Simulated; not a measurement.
Reactions of CH5BrSSi (`C[SiH](S)Br`).

Isolated molecules relaxed with PBE0-D4/def2-TZVP; ΔE leaves out vibrations. CBS: MP2 limit from def2 TZ/QZ plus the TZ coupled-cluster correction, frozen cores. This one scheme is used for every species. DFT in def2-TZVPP. For Br, Ge outer-core shells are correlated without core-valence functions, which leaves a few kJ/mol of doubt a bond. Scalar relativity is left out up to krypton. One conformer a species, not always the lowest.

```csv
reaction,CCSD(T)/CBS(def2) (kcal/mol)
`C[SiH](S)Br` → `C[Si]Br` + H₂S,?
`C[SiH](S)Br` → CH₃SH + `[SiH]Br`,76.2
`C[SiH](S)Br` + SiH₄ → `[SiH3][SiH](S)Br` + CH₄,0.4
`C[SiH](S)Br` + `N[SiH3]` → `C[SiH](S)N[SiH3]` + HBr,7.5
`C[SiH](S)Br` + CH₃SH → `C[SiH](S)CS` + HBr,23.9
`C[SiH](S)Br` + NH₃ → `C[SiH](N)Br` + H₂S,0.1
`C[SiH](S)Br` + `[NH2][Ge]([Cl])([Cl])[Cl]` → `C[SiH](N)Br` + `[SH][Ge]([Cl])([Cl])[Cl]`,-6.4
`C[SiH](S)Br` + `BO` → `BO[SiH](C)Br` + H₂S,?
`C[SiH](S)Br` + H₂O → `O[SiH](S)Br` + CH₄,?
`C[SiH](S)Br` + H₂ → `C[SiH2]Br` + H₂S,10.7
```

(1) Fill in the missing values. (An estimate is asked.)

Largest T1 diagnostic: 0.014, for `BO`.

Results:

(1) The calculation gave: `C[SiH](S)Br` → `C[Si]Br` + H₂S: +60.3 kcal/mol; `C[SiH](S)Br` + `BO` → `BO[SiH](C)Br` + H₂S: -8.2 kcal/mol; `C[SiH](S)Br` + H₂O → `O[SiH](S)Br` + CH₄: -23.2 kcal/mol.

Wall-clock times of runs on species here: PBE0-D4/def2-TZVP vibrational analysis (19 runs), 0.15 s to 2.7 min each. They ran on 2 to 4 threads of various AMD EPYC, Arm Neoverse and Intel Xeon processors (where recorded). Some shared hosts; development build.
